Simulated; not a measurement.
Two structures of C2H10AlN, closed shell, reached by relaxing down either side of one saddle point (PBE0-D4/def2-TZVP). Energies are electronic, without zero-point energy. Program: an electronic-structure code. Basis: def2-TZVPP and def2-QZVPP. Cores are frozen in the correlated methods. Extrapolation: Hartree–Fock as exp(−7.88 √X), correlation as X^−2.97. First:

Al1  (-1.335, 0.696, 0.584)
N2  (-0.151, -0.372, -0.194)
C3  (0.537, -1.440, 0.490)
C4  (0.253, -0.253, -1.573)
H5  (-2.012, 1.813, -0.312)
H6  (-1.679, 0.421, 2.106)
H7  (0.773, 2.254, 1.191)
H8  (0.337, 2.754, 1.539)
H9  (0.208, -1.509, 1.529)
H10  (0.349, -2.413, 0.013)
H11  (1.626, -1.287, 0.491)
H12  (-0.287, 0.560, -2.065)
H13  (0.053, -1.177, -2.134)
H14  (1.329, -0.046, -1.665)
(Å)

Second:

| atom | x (Å) | y (Å) | z (Å) |
| --- | --- | --- | --- |
| Al1 | -1.2380 | 1.0890 | 0.7533 |
| N2 | 0.4037 | 0.1839 | -0.0642 |
| C3 | 0.8464 | -0.9507 | 0.7543 |
| C4 | 0.1555 | -0.2066 | -1.4568 |
| H5 | -1.4350 | 2.2970 | -0.2857 |
| H6 | -2.2725 | -0.1362 | 0.6640 |
| H7 | 1.1324 | 0.8925 | -0.0536 |
| H8 | -0.6572 | 1.4587 | 2.2036 |
| H9 | 1.0535 | -0.6053 | 1.7666 |
| H10 | 0.0388 | -1.6826 | 0.7977 |
| H11 | 1.7385 | -1.4245 | 0.3337 |
| H12 | -0.1301 | 0.6734 | -2.0320 |
| H13 | -0.6735 | -0.9152 | -1.4754 |
| H14 | 1.0375 | -0.6734 | -1.9055 |

Problem. Which bonds change from the first to the second?

Solution. C₂H₈AlN ([CH3][N]([CH3])[AlH2]) + H₂ → C₂H₇N (CNC) + AlH₃ (still joined by a long Al–N bond); bonds formed: Al1–H8, N2–H7; bonds broken: H7–H8; bonds weakened to dative contacts: Al1–N2.

Problem. Give the saddle point's structure and its height above each. (To be estimated.)

Solution. Computed: 20.76 kcal/mol above the first and 35.55 kcal/mol above the second (CCSD(T) at an estimated basis limit (MP2 extrapolated from triple and quadruple zeta, plus CCSD(T) − MP2 in triple zeta)).
| atom | x (Å) | y (Å) | z (Å) |
| --- | --- | --- | --- |
| Al1 | -1.2997 | 0.9337 | 0.7168 |
| N2 | 0.1039 | -0.0742 | -0.0585 |
| C3 | 0.6320 | -1.2490 | 0.5978 |
| C4 | 0.3462 | -0.0536 | -1.4834 |
| H5 | -2.1594 | 1.7773 | -0.3139 |
| H6 | -1.8263 | 0.3799 | 2.1055 |
| H7 | 0.4610 | 1.1709 | 0.6102 |
| H8 | 0.1766 | 1.9573 | 1.1055 |
| H9 | 0.5022 | -1.1703 | 1.6796 |
| H10 | 0.1248 | -2.1661 | 0.2692 |
| H11 | 1.7027 | -1.3715 | 0.3927 |
| H12 | 0.0053 | 0.8923 | -1.9127 |
| H13 | -0.1851 | -0.8642 | -2.0024 |
| H14 | 1.4157 | -0.1625 | -1.7065 |

No T1 diagnostic of these runs exceeds 0.013.

Labels in which every atom is bracketed show which atoms are joined, not bond orders.

For scale, one of the runs: CCSD(T)/def2-TZVPP, 275 basis functions, launched by `dft run in.yaml --threads 4 --pin off --events-out ev --progress --plain --max-ram 9574MiB`. Hardware: 4 CPU threads of an Arm Neoverse V1, shared host. Wall time 3.2 min; peak host memory 7.4 GiB.
